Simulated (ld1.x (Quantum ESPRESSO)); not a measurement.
**Pseudopotential generation for curium: PAW, revPBE, fully relativistic.**

Input for ld1.x (Quantum ESPRESSO) 7.5:

```
&input
   title='Cm', zed=96., rel=2, dft='REVPBE', iswitch=3,
   config='[Rn] 5f7 6d1 7s1.75 7p0', rel_dist='average',
   nld=7, rlderiv=3.55, eminld=-6.0, emaxld=5.0, deld=0.02
 /
 &inputp
   pseudotype=3, lpaw=.true., tm=.true., lloc=-1, rcloc=1.85,
   nlcc=.true., new_core_ps=.true.,
   which_augfun='PSQ', rmatch_augfun=1.55,
   file_pseudopw='Cm.UPF', file_wfcaegen='ae.wfc', file_wfcncgen='nc.wfc', file_beta='beta', file_chi='chi', file_wfcusgen='us.wfc'
 /
8
6S  1  0   2.00   0.00  2.10  2.25  0.0
7S  2  0   1.75   0.00  2.10  2.25  0.0
6P  2  1   6.00   0.00  2.60  3.25  0.0
7P  3  1   0.00   0.00  2.60  3.25  0.0
6D  3  2   1.00   0.00  2.45  2.60  0.0
6D  3  2   0.00   1.30  2.45  2.60  0.0
5F  4  3   7.00   0.00  1.40  1.80  0.0
5F  4  3   0.00  -0.30  1.40  1.80  0.0
 &test
   configts(1)='5f7 6s2 6p6 6d1 7s1.75 7p0'
 /
```

Command:

```bash
ld1.x < Cm.in > Cm.out
```

Resulting log (shortened: banner, matrices, multipoles, cross overlaps and the repeated all-electron block are left out):

```
[... start of the log left out ...]

     Wfc 7P LC norm =  0.99998444 SC norm =  0.00001344 missing  0.00000211
     Speed at rcutus      0.270 a.u.,  v/c =  0.001972,  (v/c)^2 =  0.00000389

     Wfc 6D LC norm =  0.99992809 SC norm =  0.00007190 missing  0.00000002
     Speed at rcutus      0.624 a.u.,  v/c =  0.004557,  (v/c)^2 =  0.00002076

     Wfc 6D LC norm =  0.99993905 SC norm =  0.00005827 missing  0.00000268
     Speed at rcutus      0.624 a.u.,  v/c =  0.004551,  (v/c)^2 =  0.00002071

     Wfc 5F LC norm =  0.99957955 SC norm =  0.00042045 missing  0.00000000
     Speed at rcutus      0.874 a.u.,  v/c =  0.006378,  (v/c)^2 =  0.00004068

     Wfc 5F LC norm =  0.99960072 SC norm =  0.00039917 missing  0.00000011
     Speed at rcutus      0.919 a.u.,  v/c =  0.006706,  (v/c)^2 =  0.00004496
      Wfc-us  6S rcutus= 2.249  Estimated cut-off energy=    11.17 Ry
      Wfc-us  7S rcutus= 2.249  Estimated cut-off energy=    22.48 Ry
      Wfc-us  6P rcutus= 3.273  Estimated cut-off energy=     8.53 Ry
      Wfc-us  6P rcutus= 3.273  Estimated cut-off energy=     8.25 Ry
      Wfc-us  7P rcutus= 3.273  Estimated cut-off energy=     6.60 Ry
      Wfc-us  7P rcutus= 3.273  Estimated cut-off energy=    15.44 Ry
      Wfc-us  6D rcutus= 2.613  Estimated cut-off energy=    16.56 Ry
      Wfc-us  6D rcutus= 2.613  Estimated cut-off energy=    16.44 Ry
      Wfc-us  6D rcutus= 2.613  Estimated cut-off energy=    24.76 Ry
      Wfc-us  6D rcutus= 2.613  Estimated cut-off energy=    23.16 Ry
      Wfc-us  5F rcutus= 1.796  Estimated cut-off energy=    49.67 Ry
      Wfc-us  5F rcutus= 1.796  Estimated cut-off energy=    49.54 Ry
      Wfc-us  5F rcutus= 1.796  Estimated cut-off energy=    53.64 Ry
           3         696        1295   5.6311967970220513E-002

 %%%%%%%%%%%%%%%%%%%%%%%%%%%%%%%%%%%%%%%%%%%%%%%%%%%%%%%%%%%%%%%%%%%%%%%%%%%%%%
     Error in routine compute_chi (1):
     n is too large
 %%%%%%%%%%%%%%%%%%%%%%%%%%%%%%%%%%%%%%%%%%%%%%%%%%%%%%%%%%%%%%%%%%%%%%%%%%%%%%

     stopping ...
```

The run stopped because near the origin the numerical χ = (ε − T − V_loc)φ did not join its small-r series within 0.05 bohr.

The run took about 0.27 s on one core of a shared server CPU.
